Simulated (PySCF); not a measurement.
PySCF input (BP86/def2-TZVPD) for triplet GaH, the excited ³Π state (the ground state is the closed-shell singlet):

```python
from pyscf import gto, scf, dft

mol = gto.M(
    atom='''
    Ga   -0.00000000   -0.00000000   -0.05077840
    H     0.00000000    0.00000000    1.57413054
    ''',
    basis='def2-tzvpd',
    charge=0,
    spin=2,
    symmetry='C2v',
    verbose=4,
)

mf = dft.UKS(mol, xc='bp86').density_fit(auxbasis='def2-universal-jkfit')
mf.grids.level = 3
mf.conv_tol = 1e-9
mf.max_cycle = 100
mf.max_memory = 1500
mf.kernel()
if not mf.converged:
    mf = mf.newton()
    mf.kernel(mf.make_rdm1())
mf.analyze()
```

Output:

```
PySCF version 2.14.0

[INPUT] verbose = 4
[INPUT] num. atoms = 2
[INPUT] num. electrons = 32
[INPUT] charge = 0
[INPUT] spin (= nelec alpha-beta = 2S) = 2
[INPUT] symmetry C2v subgroup None
[INPUT] Mole.unit = angstrom
[INPUT] Symbol           X                Y                Z      unit          X                Y                Z       unit  Magmom
[INPUT]  1 Ga     0.000000000000   0.000000000000  -0.050778400000 AA    0.000000000000   0.000000000000  -0.095957269044 Bohr   0.0
[INPUT]  2 H      0.000000000000   0.000000000000   1.574130540000 AA    0.000000000000   0.000000000000   2.974675604914 Bohr   0.0

nuclear repulsion = 10.0956386753094
point group symmetry = Coov, use subgroup C2v
symmetry origin: [0.0000000e+00 0.0000000e+00 8.2675518e-09]
symmetry axis x: [1. 0. 0.]
symmetry axis y: [0. 1. 0.]
symmetry axis z: [0. 0. 1.]
num. orbitals of irrep A1 = 29
num. orbitals of irrep A2 = 6
num. orbitals of irrep B1 = 14
num. orbitals of irrep B2 = 14
number of shells = 23
number of NR pGTOs = 117
number of NR cGTOs = 63
basis = def2-tzvpd
ecp = {}

******** <class 'pyscf.df.df_jk.DFSymAdaptedUKS'> ********
method = DFSymAdaptedUKS
initial guess = minao
damping factor = 0
level_shift factor = 0
DIIS = <class 'pyscf.scf.diis.CDIIS'>
diis_start_cycle = 1
diis_space = 8
diis_damp = 0
SCF conv_tol = 1e-09
SCF conv_tol_grad = None
SCF max_cycles = 100
direct_scf = False
number electrons alpha = 17  beta = 15
XC library pyscf.dft.libxc version 7.1.2
    S. Lehtola, C. Steigemann, M. J. T. Oliveira, and M. A. L. Marques,  SoftwareX 7, 1–5 (2018)
XC functionals = bp86
    A. D. Becke,  Phys. Rev. A 38, 3098 (1988)
    J. P. Perdew,  Phys. Rev. B 33, 8822 (1986)
    J. P. Perdew,  Phys. Rev. B 34, 7406–7406 (1986)
radial grids:
    Treutler-Ahlrichs [JCP 102, 346 (1995); DOI:10.1063/1.469408] (M4) radial grids

becke partition: Becke, JCP 88, 2547 (1988); DOI:10.1063/1.454033
pruning grids: <function nwchem_prune>
grids dens level: 3
symmetrized grids: C2v
atomic radii adjust function: <function treutler_atomic_radii_adjust>
small_rho_cutoff = 0
Freeze 0 electrons in irreps []
    32 free electrons in irreps A1 A2 B1 B2
[...]
WARN: beta-A1 LUMO -0.185668401093376 < system HOMO -0.12273460488647

Extra cycle  E= -1925.60393961996  delta_E= 4.55e-12  |g|= 3.97e-06  |ddm|= 8.26e-06
converged SCF energy = -1925.60393961996  <S^2> = 2.0033443  2S+1 = 3.0022287
**** SCF Summaries ****
Total Energy =                       -1925.603939619960556
Nuclear Repulsion Energy =              10.095638675309399
One-electron Energy =                -2703.397429939460380
Two-electron Energy =                  767.697851644190450
Two-electron Coulomb Energy =          843.284336838179229
DFT Exchange-Correlation Energy =      -75.586485193988736
HOMO-LUMO gap [eV] =                    -1.712515822290127
Wave-function symmetry = B1
alpha occupancy for each irrep:     A1   A2   B1   B2
                                     9    1    4    3
beta  occupancy for each irrep:     A1   A2   B1   B2
                                     8    1    3    3
**** MO energy ****
alpha MO #1 (A1 #1), energy= -371.073942829885 occ= 1
alpha MO #2 (A1 #2), energy= -45.3707940055656 occ= 1
alpha MO #3 (B2 #1), energy= -40.2140813685274 occ= 1
alpha MO #4 (A1 #3), energy= -40.212016294861 occ= 1
alpha MO #5 (B1 #1), energy= -40.2113694289592 occ= 1
alpha MO #6 (A1 #4), energy= -5.28543770569963 occ= 1
alpha MO #7 (B2 #2), energy= -3.61694205835609 occ= 1
alpha MO #8 (A1 #5), energy= -3.60995387038192 occ= 1
alpha MO #9 (B1 #2), energy= -3.60729306009721 occ= 1
alpha MO #10 (A1 #6), energy= -0.753127934682351 occ= 1
alpha MO #11 (B2 #3), energy= -0.750019808232191 occ= 1
alpha MO #12 (A2 #1), energy= -0.747845206763757 occ= 1
alpha MO #13 (A1 #7), energy= -0.744588378926784 occ= 1
alpha MO #14 (B1 #3), energy= -0.742902233027503 occ= 1
alpha MO #15 (A1 #8), energy= -0.404604447537671 occ= 1
alpha MO #16 (A1 #9), energy= -0.247483598324678 occ= 1
alpha MO #17 (B1 #4), energy= -0.12273460488647 occ= 1
alpha MO #18 (B2 #4), energy= -0.115686018928776 occ= 0
alpha MO #19 (A1 #10), energy= -0.00651395166655178 occ= 0
alpha MO #20 (A1 #11), energy= 0.0112618397271715 occ= 0
alpha MO #21 (B1 #5), energy= 0.0479847430035187 occ= 0
alpha MO #22 (A2 #2), energy= 0.0537833550032056 occ= 0
alpha MO #23 (B2 #5), energy= 0.0564686816466593 occ= 0
alpha MO #24 (A1 #12), energy= 0.0621419896017414 occ= 0
alpha MO #25 (A1 #13), energy= 0.0816193810783092 occ= 0
alpha MO #26 (A1 #14), energy= 0.122347738755544 occ= 0
alpha MO #27 (B1 #6), energy= 0.190209011313404 occ= 0
alpha MO #28 (B2 #6), energy= 0.198215822222275 occ= 0
alpha MO #29 (B1 #7), energy= 0.201098177659905 occ= 0
alpha MO #30 (B2 #7), energy= 0.205668605937992 occ= 0
alpha MO #31 (A2 #3), energy= 0.24160391670214 occ= 0
alpha MO #32 (A1 #15), energy= 0.241672852048538 occ= 0
alpha MO #33 (A1 #16), energy= 0.250264134368636 occ= 0
alpha MO #34 (B1 #8), energy= 0.265296305056444 occ= 0
alpha MO #35 (B2 #8), energy= 0.271710863142703 occ= 0
alpha MO #36 (A1 #17), energy= 0.298219544375065 occ= 0
alpha MO #37 (A1 #18), energy= 0.4369240514488 occ= 0
alpha MO #38 (A1 #19), energy= 0.468628374957258 occ= 0
alpha MO #39 (B1 #9), energy= 0.814121098893478 occ= 0
alpha MO #40 (B2 #9), energy= 0.817862985323896 occ= 0
alpha MO #41 (A2 #4), energy= 0.832226107627934 occ= 0
alpha MO #42 (A1 #20), energy= 0.837425734476328 occ= 0
alpha MO #43 (A2 #5), energy= 0.85204604035688 occ= 0
alpha MO #44 (B1 #10), energy= 0.855731520546222 occ= 0
alpha MO #45 (A1 #21), energy= 0.856181481808611 occ= 0
alpha MO #46 (B2 #10), energy= 0.857062169043088 occ= 0
alpha MO #47 (A1 #22), energy= 0.867025192394344 occ= 0
alpha MO #48 (B1 #11), energy= 0.902890635915263 occ= 0
alpha MO #49 (B2 #11), energy= 0.905159903210701 occ= 0
alpha MO #50 (A1 #23), energy= 1.04462938832285 occ= 0
alpha MO #51 (B2 #12), energy= 1.69482012226385 occ= 0
alpha MO #52 (B1 #12), energy= 1.69538758521492 occ= 0
alpha MO #53 (A1 #24), energy= 2.10372895035378 occ= 0
alpha MO #54 (A1 #25), energy= 2.2260433520568 occ= 0
alpha MO #55 (A2 #6), energy= 2.2363994435511 occ= 0
alpha MO #56 (A1 #26), energy= 2.23972557161754 occ= 0
alpha MO #57 (B2 #13), energy= 2.25411838684259 occ= 0
alpha MO #58 (B1 #13), energy= 2.25632628892118 occ= 0
alpha MO #59 (A1 #27), energy= 2.64358015809278 occ= 0
alpha MO #60 (B2 #14), energy= 3.01255913631922 occ= 0
alpha MO #61 (B1 #14), energy= 3.02168190491059 occ= 0
alpha MO #62 (A1 #28), energy= 3.37764080746576 occ= 0
alpha MO #63 (A1 #29), energy= 4.31262022414059 occ= 0
beta  MO #1 (A1 #1), energy= -371.072390005139 occ= 1
beta  MO #2 (A1 #2), energy= -45.3704374308487 occ= 1
beta  MO #3 (B2 #1), energy= -40.2137694583549 occ= 1
beta  MO #4 (A1 #3), energy= -40.2108145945609 occ= 1
beta  MO #5 (B1 #1), energy= -40.2099954255361 occ= 1
beta  MO #6 (A1 #4), energy= -5.28377277464875 occ= 1
beta  MO #7 (B2 #2), energy= -3.61555306723155 occ= 1
beta  MO #8 (A1 #5), energy= -3.60829223924365 occ= 1
beta  MO #9 (B1 #2), energy= -3.60418646465411 occ= 1
beta  MO #10 (A1 #6), energy= -0.749048128342853 occ= 1
beta  MO #11 (B2 #3), energy= -0.746587232394759 occ= 1
beta  MO #12 (A2 #1), energy= -0.742297280377201 occ= 1
beta  MO #13 (A1 #7), energy= -0.737808068566405 occ= 1
beta  MO #14 (B1 #3), energy= -0.736677081048578 occ= 1
beta  MO #15 (A1 #8), energy= -0.364104112863298 occ= 1
beta  MO #16 (A1 #9), energy= -0.185668401093376 occ= 0
beta  MO #17 (B2 #4), energy= -0.0900587330646379 occ= 0
beta  MO #18 (B1 #4), energy= -0.0669888720757341 occ= 0
beta  MO #19 (A1 #10), energy= 0.00886329196265034 occ= 0
beta  MO #20 (A1 #11), energy= 0.0416867039126227 occ= 0
beta  MO #21 (B2 #5), energy= 0.0668115619363681 occ= 0
beta  MO #22 (B1 #5), energy= 0.0683258121554537 occ= 0
beta  MO #23 (A2 #2), energy= 0.0715388395095844 occ= 0
beta  MO #24 (A1 #12), energy= 0.0743002063368241 occ= 0
beta  MO #25 (A1 #13), energy= 0.0972765675016838 occ= 0
beta  MO #26 (A1 #14), energy= 0.14327118652403 occ= 0
beta  MO #27 (B2 #6), energy= 0.211207195990325 occ= 0
beta  MO #28 (B1 #6), energy= 0.218274020882542 occ= 0
beta  MO #29 (B2 #7), energy= 0.226722185454573 occ= 0
beta  MO #30 (B1 #7), energy= 0.240871476758596 occ= 0
beta  MO #31 (A1 #15), energy= 0.271137399648791 occ= 0
beta  MO #32 (A2 #3), energy= 0.276456642421782 occ= 0
beta  MO #33 (A1 #16), energy= 0.285277655196846 occ= 0
beta  MO #34 (B2 #8), energy= 0.294570350529651 occ= 0
beta  MO #35 (B1 #8), energy= 0.303645840299652 occ= 0
beta  MO #36 (A1 #17), energy= 0.323516701167859 occ= 0
beta  MO #37 (A1 #18), energy= 0.464946490117949 occ= 0
beta  MO #38 (A1 #19), energy= 0.502151327552749 occ= 0
beta  MO #39 (B2 #9), energy= 0.836010128066186 occ= 0
```
